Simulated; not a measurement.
Reactions of C2H10SiSn (`[CH3][SnH]([CH3])[SiH3]`).

Program: an electronic-structure code. Geometries: PBE0-D4/def2-TZVP. ΔE: electronic, gas phase. CCSD(T)/CBS is the MP2 limit (def2-TZVPP, def2-QZVPP) plus CCSD(T) − MP2 in def2-TZVPP, frozen cores. This one scheme is used for every species. DFT in def2-TZVPP. B3LYP here is the variant with VWN-RPA as its local correlation; programs differ in this. def2 core potentials past Kr. For Cd, Ge, Se, Sn, Te outer-core shells are correlated without core-valence functions, which leaves a few kJ/mol of doubt a bond. Scalar relativity is left out up to krypton. Each species was taken in one conformer, which may not be the lowest.

| reaction | PBE-D4 (eV) | B3LYP-D4 (eV) | CCSD/CBS(def2) (eV) |
| --- | --- | --- | --- |
| `[CH3][SnH]([CH3])[SiH3]` + `OC[TeH]` → `[SiH3]OC[TeH]` + `[CH3][SnH2][CH3]` | -0.39 | -0.60 | -0.59 |
| `[CH3][SnH]([CH3])[SiH3]` + `[OH][AlH][CH2]F` → `F[CH2][AlH][O][SiH3]` + `[CH3][SnH2][CH3]` | -0.59 | -0.83 | -0.83 |
| `[CH3][SnH]([CH3])[SiH3]` + `OB(S)Cl` → `COB(S)Cl` + `[CH3][SnH2][SiH3]` | 0.76 | 0.71 | 0.83 |
| `[CH3][SnH]([CH3])[SiH3]` + `F[CH2][AlH2]` → `C[CH](F)[AlH2]` + `[CH3][SnH2][SiH3]` | 0.17 | 0.18 | 0.23 |
| `[CH3][SnH]([CH3])[SiH3]` + `[CH3][GeH2][CH2]S` → `[SiH3][GeH2][CH2]S` + `[CH3][SnH]([CH3])[CH3]` | 0.16 | 0.16 | 0.15 |
| `[CH3][SnH]([CH3])[SiH3]` + `CCS[SiH2]Cl` → `[CH3][SnH]([SiH3])[Cl]` + `CCS[SiH2]C` | -0.21 | -0.25 | -0.21 |
| `[CH3][SnH]([CH3])[SiH3]` + `C#C[SiH](Cl)OC` → `[CH3][SnH]([SiH3])[Cl]` + `C#C[SiH](C)OC` | -0.21 | -0.25 | -0.20 |
| `[CH3][SnH]([CH3])[SiH3]` + `C[SiH]1N=C1N` → `NC1=N[SiH]1[SiH3]` + `[CH3][SnH]([CH3])[CH3]` | 0.42 | 0.46 | 0.46 |
| `[CH3][SnH]([CH3])[SiH3]` + `[OH][Cd][O][SiH3]` → `[SiH3][O][Cd][O][SiH3]` + `[CH3][SnH2][CH3]` | -0.55 | -0.79 | -0.81 |
| `[CH3][SnH]([CH3])[SiH3]` + `FB[SeH]` → `FB([SiH3])[SeH]` + `[CH3][SnH2][CH3]` | 0.45 | 0.47 | 0.51 |

Question: Give the CCSD(T)/CBS values in the same order. (Best estimate.)

Answer: Computed: -0.57, -0.79, 0.84, 0.24, 0.14, -0.19, -0.17, 0.43, -0.77, 0.51 eV.

Largest T1 diagnostic: 0.016, for `NC1=N[SiH]1[SiH3]`.

Wall times of runs on species here (5 to 15 atoms): PBE-D4/def2-TZVPP single point (25 runs), 1.1 to 9 s each on 2 to 4 threads, plus one NVIDIA H100 GPU for 5 of the runs; CCSD(T)/def2-QZVPP single point (2 runs), 24 s to 5.1 min each on one NVIDIA H100 GPU, with 2 to 3 threads. They ran on various AMD EPYC, Arm Neoverse and Intel Xeon processors (where recorded). Some hosts and some GPUs were shared, so the times are rough. The program was a development build.
